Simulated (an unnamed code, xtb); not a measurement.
CH6AlGaSi: which of two structures lies lower

Structure I: a singlet given by its coordinates. Structure II: a singlet given by its coordinates. Both are isolated molecules in the gas phase, relaxed with PBE0-D3(BJ)/def2-SVP.

I (Å):

| atom | x (Å) | y (Å) | z (Å) |
| --- | --- | --- | --- |
| C | -2.7464 | -2.6639 | 0.2352 |
| Al | -1.2211 | -1.5543 | -0.1666 |
| Ga | -3.6739 | -2.6374 | 2.0543 |
| Si | -1.5378 | 0.7318 | -1.0164 |
| H | -2.9853 | 1.0782 | -1.2113 |
| H | -0.8573 | 0.9386 | -2.3384 |
| H | -0.9680 | 1.7585 | -0.0797 |
| H | -2.4906 | -3.7384 | 0.1314 |
| H | -3.5907 | -2.4293 | -0.4447 |
| H | 0.2548 | -2.0663 | 0.1664 |

Close contacts (Å): C1–Al2 1.93, C1–Ga3 2.04, Al2–Si4 2.46, C1–H8 1.11, C1–H9 1.11, Al2–H10 1.60, Si4–H5 1.50, Si4–H6 1.50, Si4–H7 1.50.

II (Å):

```xyz
10

C    -1.6445   -0.6534   -0.7283
Al   -2.9002    0.4879    0.1852
Ga    0.3906   -0.3638   -0.4978
Si   -1.7952   -2.4761   -0.3453
H    -3.5323    1.7411   -0.5697
H    -3.2448    0.2215    1.7177
H    -1.7327   -0.4586   -1.8175
H    -2.3740   -3.2639   -1.4769
H    -0.4243   -3.0651   -0.0766
H    -2.5910   -2.7353    0.8946
```

Close contacts (Å): C1–Al2 1.93, C1–Ga3 2.07, C1–Si4 1.87, C1–H7 1.11, Al2–H5 1.59, Al2–H6 1.59, Si4–H8 1.50, Si4–H9 1.52, Si4–H10 1.50.

Problem. Estimate E(II) − E(I) at the level CCSD(T)/def2-SVP + ΔMP2/def2-TZVPP.

Solution. Calculated at CCSD(T)/def2-SVP + ΔMP2/def2-TZVPP: E(II) − E(I) = −5.5 kcal/mol, so structure II lies lower.

The same difference at several levels:

```json
{"level": "PBE0-D3(BJ)/def2-SVP", "geometry": "PBE0-D3(BJ)/def2-SVP", "E(II) − E(I) (kcal/mol)": "−2.3", "departure from the last row (kcal/mol)": "+3.2", "job, with rough time for the two": "optimisation, 2.5 min"}
{"level": "HF/def2-SVP", "geometry": "PBE0-D3(BJ)/def2-SVP", "E(II) − E(I) (kcal/mol)": "−3.5", "departure from the last row (kcal/mol)": "+1.9", "job, with rough time for the two": "part of the CCSD(T) run"}
{"level": "MP2/def2-SVP", "geometry": "PBE0-D3(BJ)/def2-SVP", "E(II) − E(I) (kcal/mol)": "−6.1", "departure from the last row (kcal/mol)": "−0.6", "job, with rough time for the two": "part of the CCSD(T) run"}
{"level": "CCSD(T)/def2-SVP", "geometry": "PBE0-D3(BJ)/def2-SVP", "E(II) − E(I) (kcal/mol)": "−4.1", "departure from the last row (kcal/mol)": "+1.4", "job, with rough time for the two": "single point"}
{"level": "CCSD(T)/def2-SVP + ΔMP2/def2-TZVPP", "geometry": "PBE0-D3(BJ)/def2-SVP", "E(II) − E(I) (kcal/mol)": "−5.5", "departure from the last row (kcal/mol)": "", "job, with rough time for the two": "single point, 41 s"}
```

The levels shown agree on the order. The largest departure from CCSD(T)/def2-SVP + ΔMP2/def2-TZVPP is that of PBE0-D3(BJ)/def2-SVP, 3.2 kcal/mol. Levels run at GFN2-xTB geometries aren't shown. The last row adds to CCSD(T) the change of the MP2 difference between the two basis sets, here −1.4 kcal/mol.

With harmonic frequencies from PBE0-D3(BJ)/def2-SVP (ideal gas, rigid rotor, one conformer each, 298.15 K, 1 atm): on the last row, ΔE + ΔZPE = −6.6 kcal/mol. A mode under 50 cm⁻¹ makes harmonic enthalpies and free energies unreliable, so none is given.

The correlated steps freeze 20 core orbitals; the filled d shell of Ga is correlated, in a basis made for valence electrons. Run with the unnamed code; the last row on 2 threads of Arm Neoverse V1 on a shared host.

14 timed runs behind this (inputs of 10 atoms), on 2 threads of Arm Neoverse V1. The machines were shared, so the times are rough. The unnamed code was a development build.
